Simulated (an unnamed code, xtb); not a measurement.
# Isomers of CH3AuBCl in order of energy

4 gas-phase structures of CH3AuBCl, found in a search over its isomers (lower ones may exist). Each was relaxed with GFN2-xTB; where two conformers were screened, the lower at r2SCAN-D4/def2-SVP is listed:

A. a singlet given by its coordinates
B. `ClC[BH][Au]`, a singlet
C. `C[B](Cl)[Au]`, a singlet
D. a singlet given by its coordinates

D (Å):

```xyz
7

C     0.1163   -0.9110   -0.2996
Au    1.7715   -0.5290    0.8916
B     0.0648    0.5710   -0.6572
Cl   -0.9823    1.6570    0.2100
H    -0.6637   -1.3356    0.3167
H     0.6473    1.0215   -1.5720
H     0.4289   -1.6120   -1.0603
```

Close contacts (Å): C1–Au2 2.07, C1–B3 1.53, Au2–B3 2.55, B3–Cl4 1.74, C1–H5 1.08, C1–H7 1.08, B3–H6 1.17.

A (Å):

```json
{"atom": "C", "x (Å)": "0.8940", "y (Å)": "-0.0876", "z (Å)": "1.0369"}
{"atom": "Au", "x (Å)": "-0.6085", "y (Å)": "-0.8815", "z (Å)": "-0.2119"}
{"atom": "B", "x (Å)": "1.3883", "y (Å)": "-0.2788", "z (Å)": "-0.2948"}
{"atom": "Cl", "x (Å)": "-2.3456", "y (Å)": "-1.7308", "z (Å)": "-1.3829"}
{"atom": "H", "x (Å)": "0.5998", "y (Å)": "0.8762", "z (Å)": "1.4282"}
{"atom": "H", "x (Å)": "2.1125", "y (Å)": "-0.2854", "z (Å)": "-1.1868"}
{"atom": "H", "x (Å)": "1.1176", "y (Å)": "-0.7634", "z (Å)": "1.8515"}
```

Close contacts (Å): C1–Au2 2.11, C1–B3 1.43, Au2–B3 2.09, Au2–Cl4 2.26, C1–H5 1.08, C1–H7 1.08, B3–H6 1.15.

Question: Estimate their order in r2SCAN-D4/def2-SVP energy at these geometries, lowest first.

Answer: Calculated order at r2SCAN-D4/def2-SVP: C (0.0), D (18.1), A (27.9), B (44.6) kcal/mol.

Energies above the lowest of each column, in kcal/mol; the last columns are at PBE0-D3(BJ)/def2-SVP geometries and were run for some of them only (a dash: not run or not comparable):

```
structure  GFN2-xTB  r2SCAN-D4/def2-SVP  PBE0-D3(BJ)/def2-SVP  CCSD(T)/def2-TZVP
        C       0.0                 0.0                   0.0                0.0
        D       5.6                18.1                  16.6               15.8
        A      29.3                27.9                     –                  –
        B      28.3                44.6                     –                  –
```

Every level run on C puts it lowest or level with the lowest. Flexible structures stand in one conformer each, not always the lowest. Frequencies (PBE0-D3(BJ)/def2-SVP) were run for C, D alone. Large T1 diagnostics make some coupled-cluster values less sure. Atoms past krypton carry core potentials in the def2 sets, without spin–orbit terms.

Over these structures GFN2-xTB departs from r2SCAN-D4/def2-SVP by 7.5 kcal/mol on average once a common shift is removed. The r2SCAN-D4/def2-SVP energy: about 1.9 s on a shared host (unnamed code, xtb 6.7.1).
